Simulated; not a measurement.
PBE against B3LYP (VWN5) for [Hf(OH)3]+ (SMILES [OH][Hf+]([OH])[OH]), multiplicity 1. Each level is taken at its own relaxed geometries (where no basis is named, def2-TZVP with def2 ECPs; DFT functionals carry a dispersion term only where D3 is named).

The structure compared is the lowest at B3LYP (VWN5) among those that both levels reach and that pass the checks made (modes over 15 cm⁻¹, clear bonding, no singlet with degenerate open orbitals and, where defined, T1 under 0.022 for singlets or 0.03 for open shells and <S²> within 0.1 of the pure value). Its geometry at B3LYP (VWN5):

```xyz
7

Hf     0.2323     0.4880     0.3327
O      1.6977    -0.2459    -0.5939
H      2.3055    -0.7539    -1.1385
O     -0.4985    -0.6970     1.6000
H     -0.9197    -1.4139     2.0824
O     -1.0664     1.2213    -0.8163
H     -1.7509     1.4012    -1.4667
```
Charge +1, spin multiplicity 1.

| quantity | PBE | B3LYP (VWN5) | PBE − B3LYP (VWN5) |
|---|---|---|---|
| mean O–H bond (Å) | 0.969 | 0.961 | +0.008 |
| mean O–Hf bond (Å) | 1.882 | 1.883 | -0.001 |
| highest mode (cm⁻¹) | 3789 | 3875 | -87 |
| harmonic zero-point energy (kcal/mol) | 23.42 | 24.16 | -0.74 |

The ab initio and DFT runs are restricted. Only some starts were tried; other isomers or loose complexes may lie lower. Modes are matched by rank, not by symmetry. 

B3LYP (VWN5) is itself an approximate functional, so these are differences between two approximations. Differences are taken before rounding.
Like structures have the same bonds, angles within 12° and torsions within 30°; open shells and d-metal species must also agree within 0.045 Å and 12 % in the top mode, and such a diatomic may not be both longer by over 0.015 Å and stiffer by over 3 % at one level, to screen out the grossest mismatches of electronic state.
Spin–orbit coupling is left out, which matters for heavy atoms.
Bonds are judged by distance (1.2 times the sum of covalent radii, 1.32 for bridging hydrogen, 1.5 where pieces are held stiffly; atoms across a flat four-ring of two O, N, S or halogen bridges, and doubly bridged s-block atoms, are not joined).
